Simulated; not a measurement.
Reactions of `C[SiH](O)[SiH3]`.

Computed with an electronic-structure code on PBE0-D4/def2-TZVP structures; ΔE is electronic, products minus reactants. CCSD(T)/CBS is the MP2 limit (def2-TZVPP, def2-QZVPP) plus CCSD(T) − MP2 in def2-TZVPP, frozen cores. This one scheme is used for every species. DFT in def2-TZVPP. For Se outer-core shells are correlated without core-valence functions, which leaves a few kJ/mol of doubt a bond. Scalar relativity is left out up to krypton. One conformer a species, not always the lowest.

| reaction | MP2/CBS(def2) (kcal/mol) | r2SCAN-D4 (kcal/mol) |
| --- | --- | --- |
| `C[SiH](O)[SiH3]` + `O=C(O)[SeH]` → `O=C([SeH])O[SiH3]` + `C[SiH2]O` | -22.6 | -18.6 |
| `C[SiH](O)[SiH3]` + `OB(Cl)CF` → `FCB(Cl)O[SiH3]` + `C[SiH2]O` | -27.3 | -23.3 |
| `C[SiH](O)[SiH3]` + CH₃NH₂ → `CN[SiH](C)O` + SiH₄ | -20.8 | -18.2 |
| `C[SiH](O)[SiH3]` + `C=C(O)Cl` → `C=C(Cl)O[SiH3]` + `C[SiH2]O` | -24.5 | -20.7 |
| `C[SiH](O)[SiH3]` + `N[SiH](O)F` → `C[Si@H](O)N[Si@@H](O)F` + SiH₄ | -23.7 | -21.4 |
| `C[SiH](O)[SiH3]` + H–F → `F[SiH3]` + `C[SiH2]O` | -33.0 | -31.2 |
| `C[SiH](O)[SiH3]` + H₂Se → `O[SiH]([SiH3])[SeH]` + CH₄ | -20.4 | -19.3 |
| `C[SiH](O)[SiH3]` + H₂S → `O[SiH]([SiH3])S` + CH₄ | -18.3 | -18.0 |
| `C[SiH](O)[SiH3]` + `C=NC=N` → `C=N/C=N/[SiH3]` + `C[SiH2]O` | -13.4 | -10.0 |
| `C[SiH](O)[SiH3]` + H–F → `O[SiH](F)[SiH3]` + CH₄ | -35.9 | -37.6 |

Task: Give the CCSD(T)/CBS values in the same order. (Best estimate.)

Result: Computed: -20.8, -25.4, -19.1, -22.5, -22.3, -31.5, -18.8, -17.1, -10.5, -36.1 kcal/mol.

Largest T1 diagnostic: 0.015, for `C=N/C=N/[SiH3]`.

Wall-clock times of runs on species here (2 to 15 atoms): PBE0-D4/def2-TZVPP single point (23 runs), 0.15 to 5.5 s each on 2 to 4 threads, plus one NVIDIA H100 GPU for one of the runs; PBE0-D4/def2-TZVP vibrational analysis (17 runs), 1.2 s to 5 min each on 2 to 4 threads. They ran on various AMD EPYC, Arm Neoverse and Intel Xeon processors (where recorded). Some hosts and some GPUs were shared, and the program was a development build.
